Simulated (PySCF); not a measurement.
The aim was a calculation of HAlClFSe (SMILES [F][Al]([Cl])[SeH]), singlet, at a GFN2-xTB geometry (such geometries of metal compounds can be far from the true shape) with HF/6-31G, IEF-PCM(water) (PySCF).

PySCF was given this input:
```python
from pyscf import gto, scf, solvent

mol = gto.M(
    atom='''
Al    0.07090545   -0.46661052    0.58425776
Cl    1.80408437   -1.49793956    0.54056999
F    -0.99924496   -0.70788691    1.82368913
Se   -0.61048183    1.07609139   -0.96889304
H    -1.84161832    1.31478426   -0.25587936
''',
    basis='6-31g',
    verbose=4,
)

mf = scf.RHF(mol)
mf.PCM()
mf.kernel()
```

The log (banner, timings and long lists left out):

```
PySCF version 2.14.0

[INPUT] verbose = 4
[INPUT] num. atoms = 5
[INPUT] num. electrons = 74
[INPUT] charge = 0
[INPUT] spin (= nelec alpha-beta = 2S) = 0
[INPUT] symmetry False subgroup None
[INPUT] Mole.unit = angstrom
[INPUT] Symbol           X                Y                Z      unit          X                Y                Z       unit  Magmom
[INPUT]  1 Al     0.070905450000  -0.466610520000   0.584257760000 AA    0.133991881239  -0.881766089641   1.104087152552 Bohr   0.0
[INPUT]  2 Cl     1.804084370000  -1.497939560000   0.540569990000 AA    3.409225364909  -2.830695519551   1.021529232259 Bohr   0.0
[INPUT]  3 F     -0.999244960000  -0.707886910000   1.823689130000 AA   -1.888299305752  -1.337712387065   3.446272992046 Bohr   0.0
[INPUT]  4 Se    -0.610481830000   1.076091390000  -0.968893040000 AA   -1.153643462723   2.033518012103  -1.830942489597 Bohr   0.0
[INPUT]  5 H     -1.841618320000   1.314784260000  -0.255879360000 AA   -3.480154250782   2.484582164289  -0.483541911329 Bohr   0.0

nuclear repulsion = 369.530601485065
number of shells = 32
number of NR pGTOs = 208
number of NR cGTOs = 64
basis = 6-31g
ecp = {}

******** <class 'pyscf.scf.hf.RHF'> ********
method = RHF
initial guess = minao
damping factor = 0
level_shift factor = 0
DIIS = <class 'pyscf.scf.diis.CDIIS'>
diis_start_cycle = 1
diis_space = 8
diis_damp = 0
SCF conv_tol = 1e-09
SCF conv_tol_grad = None
SCF max_cycles = 50
direct_scf = True
direct_scf_tol = 1e-13
Set gradient conv threshold to 3.16228e-05
Initial guess from minao.
init E= -3200.30099808917
  HOMO = -0.315599067500436  LUMO = -0.0126367306595281  gap/eV = 8.24403
cycle= 1 E= -3200.91026817014  delta_E= -0.609  |g|= 0.557  |ddm|= 2.16
  HOMO = -0.393697240132255  LUMO = 0.0365261178516685  gap/eV = 11.70697
cycle= 2 E= -3200.96909004645  delta_E= -0.0588  |g|= 0.333  |ddm|= 0.927
  HOMO = -0.394776083237832  LUMO = 0.0437917661724541  gap/eV = 11.93404
cycle= 3 E= -3200.98615028402  delta_E= -0.0171  |g|= 0.0318  |ddm|= 0.233
  HOMO = -0.393274360135171  LUMO = 0.0503526236216274  gap/eV = 12.07171
cycle= 4 E= -3200.98662002982  delta_E= -0.00047  |g|= 0.0104  |ddm|= 0.0704
  HOMO = -0.391421094324159  LUMO = 0.0508479747730348  gap/eV = 12.03475
cycle= 5 E= -3200.98666843847  delta_E= -4.84e-05  |g|= 0.00288  |ddm|= 0.0248
  HOMO = -0.391615149208439  LUMO = 0.0505867230961226  gap/eV = 12.03293
cycle= 6 E= -3200.98667262009  delta_E= -4.18e-06  |g|= 0.00073  |ddm|= 0.00721
  HOMO = -0.391679708606402  LUMO = 0.0505472366088418  gap/eV = 12.03361
cycle= 7 E= -3200.98667308485  delta_E= -4.65e-07  |g|= 0.000224  |ddm|= 0.00244
  HOMO = -0.391654942571366  LUMO = 0.0505579524295623  gap/eV = 12.03323
cycle= 8 E= -3200.98667313442  delta_E= -4.96e-08  |g|= 5.39e-05  |ddm|= 0.000874
  HOMO = -0.391638527409858  LUMO = 0.0505570865204463  gap/eV = 12.03276
cycle= 9 E= -3200.98667313702  delta_E= -2.59e-09  |g|= 1.48e-05  |ddm|= 0.000188
  HOMO = -0.391642134923206  LUMO = 0.0505565076656671  gap/eV = 12.03284
cycle= 10 E= -3200.98667313718  delta_E= -1.68e-10  |g|= 3.92e-06  |ddm|= 4.48e-05
  HOMO = -0.391640869305797  LUMO = 0.0505565319220507  gap/eV = 12.03280
Extra cycle  E= -3200.9866731372  delta_E= -1.55e-11  |g|= 1.87e-06  |ddm|= 9.9e-06
converged SCF energy = -3200.9866731372
```

What went wrong, and how is it mended?

mf.PCM() returns a new object, which wasn't kept. The run ends without an error, but with the wrong result: -3200.98667 Eh against -3201.00890 Eh for the correct input (13.95 kcal/mol). Mend: mf = mf.PCM().
```diff
 mf = scf.RHF(mol)
-mf.PCM()
+mf = mf.PCM()
+mf.with_solvent.method = 'IEF-PCM'
+mf.with_solvent.eps = 78.3553
 mf.kernel()
```
